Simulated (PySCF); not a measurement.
## Ionisation energy of Es²⁺ by level of theory

Es²⁺ [Rn] 5f11 (high-spin determinant) → Es³⁺ [Rn] 5f10 (high-spin determinant), as a difference of total energies. Calculation: PySCF 2.14, in cc-pVDZ-X2C; scalar relativity by spin-free X2C-1e. Correlated levels: valence: [Xe] 4f14 5d10 frozen. The calculations carry no spin-orbit coupling.

```tsv
method	ionisation energy (eV)
UHF	20.884
MP2 (valence)	24.057
SCS-MP2 (valence)	23.809
CCSD (valence)	23.201
CCSD(T) (valence)	23.346
```

**Question.** How much does correlation contribute at CCSD(T) (valence)?

**Answer.** 23.346 − (20.884) = 2.462 eV, measured against UHF.

A first-order spin-orbit estimate (lowest level to lowest level, LS coupling) adds -0.103 eV.

Errors of the correlated levels include the incompleteness of this basis and the frozen core.

One determinant can mix LS terms or lose the atom's symmetry, so its energy needn't be that of a pure term.

For comparison: 22.7 ± 0.4 eV (semi-empirical (NIST evaluation); NIST Atomic Spectra Database, ionization energies).
